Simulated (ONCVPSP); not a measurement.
## At: one change to an ONCV potential, before and after

- Element: At (Z = 85)
- Generator: ONCVPSP 4.0.1
- Type: optimised norm-conserving Vanderbilt (ONCV)
- Functional: LDA (Perdew-Wang 92)
- Relativity: scalar-relativistic
- Frozen core: [Xe] 4f14
- Valence charge: 17
- Reference configuration: 5d10 6s2 6p5
- Partial waves: 6s: rc 1.70 bohr, ncon 4, nbas 8, qcut 3.1 1/bohr, 2 projectors, debl 3.1 Ha; 6p: rc 1.75 bohr, ncon 4, nbas 8, qcut 3.8 1/bohr, 2 projectors, debl 0.5 Ha; 5d: rc 1.10 bohr, ncon 5, nbas 9, qcut 9.9 1/bohr, local
- Local potential: the d channel
- Core correction: Teter function, fcfact 2.25, rcfact 1.1

All-electron outer shells of the reference configuration (LDA (PZ), scalar-relativistic, ld1.x):

```
shell  level (eV)  outermost node (bohr)  outermost maximum (bohr)
   5s     -186.73                   0.43                      0.74
   5p     -116.90                   0.46                      0.81
   5d      -39.73                   0.49                      0.97
   6s      -19.66                   0.93                      1.70
   6p       -6.85                   1.07                      2.16
```

Change: p: rc 2.26.

Cutoffs: the cutoffs (Ha) at which the residual kinetic energy of the hardest occupied pseudo-wave falls to 1 and 0.1 mHa per electron; they do not see the model core or the augmentation charge, which bear on the density cutoff. Errors are all-electron minus pseudo energies relative to the spin-unpolarised reference configuration.

**Question.** Predict the effect on cutoff, ghosts and configuration errors.

**Answer.** The potential gets neither clearly harder nor softer (41 Ha and 114 Ha → 41 Ha and 114 Ha); the bound ghosts move from p, s to s; the lowest positive-energy flag moves from none to p at 23.3 eV; of the 4 tests that both files solve, the error grows in 0 and shrinks in 1 by more than 15 % and 0.3 meV (median size 20.1 → 20.3 meV).

| quantity | base | changed |
| --- | --- | --- |
| cutoff, loose | 41 Ha | 41 Ha |
| cutoff, tight | 114 Ha | 114 Ha |
| loose cutoff by channel | s 41 Ha, p 35 Ha, d 41 Ha | s 41 Ha, p 6.9 Ha, d 41 Ha |
| bound ghosts | s, p | s |
| GHOST(+) flags under 300 eV | none | p at 23.3 eV |
| error for 5d10 6s2 6p4, meV [ΔE 10.69 eV] | -5.3 | -5.4 |
| error for 5d10 6s2 6p3, meV [ΔE 29.64 eV] | -15 | -15 |
| error for 5d10 6s2 6p2, meV [ΔE 57.59 eV] | -26 | -26 |
| error for 5d9 6s2 6p6, meV [ΔE 34.71 eV] | -230 | -157 |
| s: phases at 1.72 bohr within 0.05 rad from the reference energy up to (Ha; the scan ends near 5) | to the end of the scan | to the end of the scan |
| d: phases at 1.12 bohr within 0.05 rad from the reference energy up to (Ha; the scan ends near 5) | to the end of the scan | to the end of the scan |
| rms error of d²Exc/dni dnj with the model core, mHa | 3.57 | 3.57 |

 A true bound ghost makes a file unfit for plane-wave use even where its test errors are small: the radial tests pick states by their node count and pass the ghost by.

Of two timed runs behind this, the shorter took 3.8 s of wall time and the longer 3.9 s, on one thread (processor not recorded).
